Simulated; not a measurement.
`[CH2][Si](N)(F)F` radical, charge 0, multiplicity 2.

**Question.** Give a relaxed structure at PBE0-D4/def2-TZVP (the Gaussian-basis code of the program). (An estimate is asked.)

**Answer.** The program gave:
```xyz
9

C    -0.1927   -1.3001    0.8200
Si    0.1526    0.4200    0.3246
N     0.0520    0.6314   -1.3468
F    -0.8235    1.3504    1.1742
F     1.6103    0.9053    0.7369
H     0.1697   -2.1509    0.2532
H    -0.7475   -1.5452    1.7194
H    -0.7282    0.2845   -1.8782
H     0.5073    1.4046   -1.8033
```
This is one stationary point; other conformers may exist.

Wall-clock times of runs on this molecule (9 atoms): PBE0-D4/def2-TZVP relaxation, 25 s; PBE0-D4/def2-TZVP vibrational analysis, 77 s. They ran on 4 threads (processor not recorded). The program was a development build.
